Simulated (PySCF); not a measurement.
Isomers of C4H12NPSi2, mass 161.025 u with the commonest isotopes. Computed with PBE0/pcSseg-1 in PySCF (dipole) on a GFN2-xTB geometry, gas phase. One conformer each, none proved a minimum here; rigid rotors.

Question: Order these by rotational constant C, smallest first.
A. `[CH2:1]=[CH:2]/[CH:3]=[CH:4]/[N:5]([SiH3:6])[SiH2:7][PH2:8]` with C1–C2–C3–C4 179°, C3–C4–N5–Si6 -165°, C4–N5–Si7–P8 44°, N5–Si7–P8–H 37° and 130°
B. `[NH2:1][Si@@H:2]([PH2:3])[C@H:4]1[CH2:5][CH:6]=[CH:7][SiH2:8]1` with H–N1–Si2–P3 -173° and 46°, N1–Si2–P3–H -85° and -178°, N1–Si2–C4–C5 -67°, Si2–C4–C5–C6 140°, C4–C5–C6–C7 -9°, C6–C7–Si8–C4 6°, Si2–C4–Si8–C7 -135°
C. `[CH3:1][SiH2:2][PH:3][SiH2:4][C:5]#[C:6][CH2:7][NH2:8]` with C1–Si2–P3–Si4 -169°, Si2–P3–Si4–C5 169°, C6–C7–N8–H -59° and 59°

Answer: C (334.8 MHz), A (525.3 MHz), B (627.4 MHz).

Question: Order these by radius of gyration √(Σ m r²/M), largest first.
A. `[NH2:1][Si@@H:2]([PH2:3])[C@H:4]1[CH2:5][CH:6]=[CH:7][SiH2:8]1` with H–N1–Si2–P3 -173° and 46°, N1–Si2–P3–H -85° and -178°, N1–Si2–C4–C5 -67°, Si2–C4–C5–C6 140°, C4–C5–C6–C7 -9°, C6–C7–Si8–C4 6°, Si2–C4–Si8–C7 -135°
B. `[CH2:1]=[CH:2]/[CH:3]=[CH:4]/[N:5]([SiH3:6])[SiH2:7][PH2:8]` with C1–C2–C3–C4 179°, C3–C4–N5–Si6 -165°, C4–N5–Si7–P8 44°, N5–Si7–P8–H 37° and 130°
C. `[CH3:1][SiH2:2][PH:3][SiH2:4][C:5]#[C:6][CH2:7][NH2:8]` with C1–Si2–P3–Si4 -169°, Si2–P3–Si4–C5 169°, C6–C7–N8–H -59° and 59°

Answer: C (3.079 Å), B (2.486 Å), A (2.324 Å).

Question: Order these by rotational constant A, smallest first.
A. `[CH3:1][SiH2:2][PH:3][SiH2:4][C:5]#[C:6][CH2:7][NH2:8]` with C1–Si2–P3–Si4 -169°, Si2–P3–Si4–C5 169°, C6–C7–N8–H -59° and 59°
B. `[CH2:1]=[CH:2]/[CH:3]=[CH:4]/[N:5]([SiH3:6])[SiH2:7][PH2:8]` with C1–C2–C3–C4 179°, C3–C4–N5–Si6 -165°, C4–N5–Si7–P8 44°, N5–Si7–P8–H 37° and 130°
C. `[NH2:1][Si@@H:2]([PH2:3])[C@H:4]1[CH2:5][CH:6]=[CH:7][SiH2:8]1` with H–N1–Si2–P3 -173° and 46°, N1–Si2–P3–H -85° and -178°, N1–Si2–C4–C5 -67°, Si2–C4–C5–C6 140°, C4–C5–C6–C7 -9°, C6–C7–Si8–C4 6°, Si2–C4–Si8–C7 -135°
D. `[CH2:1]=[CH:2]/[CH:3]=[CH:4]\[N:5]([SiH3:6])[SiH2:7][PH2:8]` with C1–C2–C3–C4 -176°, C3–C4–N5–Si6 -131°, C4–N5–Si7–P8 12°, N5–Si7–P8–H 162° and 70°

Answer: B (1214 MHz), D (1457 MHz), C (2165 MHz), A (3027 MHz).

```
                      SMILES  point group  Ia (u·Å²)  Ib (u·Å²)  Ic (u·Å²)      κ  μa (D)  μb (D)  μc (D)
         C[SiH2]P[SiH2]C#CCN           C1     166.96    1376.05    1509.69  -0.98    0.99    0.12    0.68
N[Si@@H](P)[C@H]1CC=C[SiH2]1           C1     233.38     700.93     805.49  -0.88    0.12    0.83    0.04
       CN(C)[SiH2]C#C[SiH2]P           C1     166.58    1420.02    1503.28  -0.99    1.74    0.27    0.06
    C=C/C=C\N([SiH3])[SiH2]P           C1     346.88     571.23     793.61  -0.40    1.03    0.36    0.26
    C=C/C=C/N([SiH3])[SiH2]P           C1     416.32     611.88     962.06  -0.13    2.12    0.42    0.58
```

Timing: 5 timed runs behind this (PBE0/pcSseg-1 NMR shielding; inputs of 20 atoms) took 40 s to 1.7 min of wall time each (median 80 s), on one thread of Arm Neoverse N1 or Arm Neoverse V1. The hosts were shared with other jobs.
